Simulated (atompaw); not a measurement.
**hafnium PAW (atompaw): all-electron and pseudo phase curves**

| Property | Result |
| --- | --- |
| Element | hafnium (Hf) |
| Generator | atompaw 4.2.0.5 |
| Type | PAW |
| Functional | PBE |
| Relativity | scalar-relativistic |
| Frozen core | [Xe] 4f14 |
| Valence charge | 4 |
| Reference configuration | 5d2 6s2 6p0 |
| Partial waves | 6s (bound): rc 3.00 bohr; 6s channel at 2.2 Ry: rc 3.00 bohr; 6p (bound, empty): rc 3.00 bohr; 6p channel at 0.5 Ry: rc 3.00 bohr; 5d (bound): rc 2.70 bohr; 5d channel at 4.55 Ry: rc 2.70 bohr |
| Local potential | bessel scheme, radius 2.00 bohr |
| Core correction | smooth core density matched at 2.85 bohr |
| Augmentation charge | sinc compensation charge, radius 2.40 bohr; PAW radius 3.00 bohr; waves and projectors: custom rrkj vanderbiltortho |

The phase is arctan(r·u′/u) with u = r·R(r), unwrapped; energies in Ry, scanned from -2 to 5 Ry. A pole is an energy at which the radial function vanishes at the test radius. The pseudo phase is shifted by a multiple of π to meet the all-electron one at the reference energy, and phase errors are pseudo minus all-electron; the curves can meet again beyond the range given. Levels narrower than the energy grid can be missing from the lists of poles.

Question: For each channel, where are the poles, and over which energies does the pseudopotential scatter like the atom?

Answer:

| channel | radius (bohr) | reference energy (Ry) | poles, all-electron | poles, pseudo | unbroken range about the reference energy with phases within 0.05 rad | phase error 1 Ry above the reference energy (rad) |
| --- | --- | --- | --- | --- | --- | --- |
| s | 3.00 | -0.38 | 1.37 | 1.36 | below 4.1 | -0.000 |
| p | 3.00 | -0.10 | 2.67 | -0.42, 2.84 | -0.4 to 4.1 | +0.002 |
| d | 3.00 | -0.20 | 0.28, 5.00 | 0.32, 4.98 | below 1.1 | +0.035 |

Note: ghost state, extra bound levels that the all-electron valence spectrum of the same l lacks: p at -5.6 eV. A true bound ghost makes a file unfit for plane-wave use.

Phases in the p channel:

| E (Ry) | all-electron | pseudo |
| --- | --- | --- |
| -2.00 | 1.351 | 4.466 |
| -1.76 | 1.325 | 4.448 |
| -1.52 | 1.299 | 4.427 |
| -1.28 | 1.269 | 4.400 |
| -1.04 | 1.232 | 4.364 |
| -0.80 | 1.182 | 4.317 |
| -0.56 | 1.113 | 4.247 |
| -0.32 | 1.008 | 1.010 |
| -0.08 | 0.832 | 0.832 |
| 0.16 | 0.505 | 0.505 |
| 0.40 | -0.066 | -0.066 |
| 0.64 | -0.666 | -0.666 |
| 0.88 | -1.026 | -1.024 |
| 1.12 | -1.218 | -1.215 |
| 1.36 | -1.332 | -1.328 |
| 1.60 | -1.406 | -1.401 |
| 1.84 | -1.459 | -1.452 |
| 2.08 | -1.500 | -1.490 |
| 2.32 | -1.532 | -1.521 |
| 2.56 | -1.559 | -1.546 |
| 2.80 | -1.583 | -1.567 |
| 3.04 | -1.606 | -1.586 |
| 3.28 | -1.627 | -1.603 |
| 3.52 | -1.648 | -1.620 |
| 3.76 | -1.671 | -1.636 |
| 4.00 | -1.695 | -1.652 |
| 4.24 | -1.723 | -1.668 |
| 4.48 | -1.756 | -1.686 |
| 4.72 | -1.799 | -1.705 |
| 4.96 | -1.856 | -1.728 |

Timing: the atompaw run behind this took 20 s of wall time on one thread (processor not recorded).
